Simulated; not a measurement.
A structure relaxed at r2SCAN-D4/def2-SVP, charge 0, singlet:

```csv
atom,x (Å),y (Å),z (Å)
Si1,1.0507,-1.5166,-0.3374
H2,2.2339,-1.3708,0.5672
H3,0.1980,-2.5978,0.2727
C4,1.6066,-2.0705,-2.0406
H5,2.1767,-3.0110,-1.9784
H6,2.2542,-1.3123,-2.5090
H7,0.7466,-2.2472,-2.7070
N8,0.2391,0.0090,-0.5466
C9,-0.5198,0.7748,0.4517
C10,0.1487,0.6069,1.8189
C11,-0.4949,2.2534,0.0454
C12,-1.9742,0.2796,0.5235
H13,-0.1102,0.1756,-1.4891
H14,-0.3855,1.1933,2.5821
H15,0.1372,-0.4473,2.1448
H16,1.1958,0.9459,1.7860
H17,0.5426,2.6175,-0.0085
H18,-1.0532,2.8756,0.7632
H19,-0.9562,2.3910,-0.9473
H20,-2.0073,-0.7832,0.8126
H21,-2.4636,0.3788,-0.4598
H22,-2.5650,0.8555,1.2553
```

(1) Give its formula, name or SMILES.

(2) Summarise the bond lengths by kind (pairs closer than 1.2 times the sum of covalent radii, bridged metal pairs left out).

Results:

(1) SiH2Me(NHtBu) (C5H15NSi).

(2) 3 × C–C 1.53 to 1.54 Å; 1 × N–Si 1.74 Å; 1 × C–Si 1.88 Å; 1 × C–N 1.47 Å; 12 × C–H 1.10 Å; 2 × H–Si 1.50 to 1.51 Å; 1 × H–N 1.02 Å.

Cost: the r2SCAN-D4/def2-SVP relaxation behind this (22 atoms in its input) took 8 s of wall time on one NVIDIA H100 GPU, with 2 threads of AMD EPYC 7R13. The host and GPU were shared with other jobs. The program was a development build.
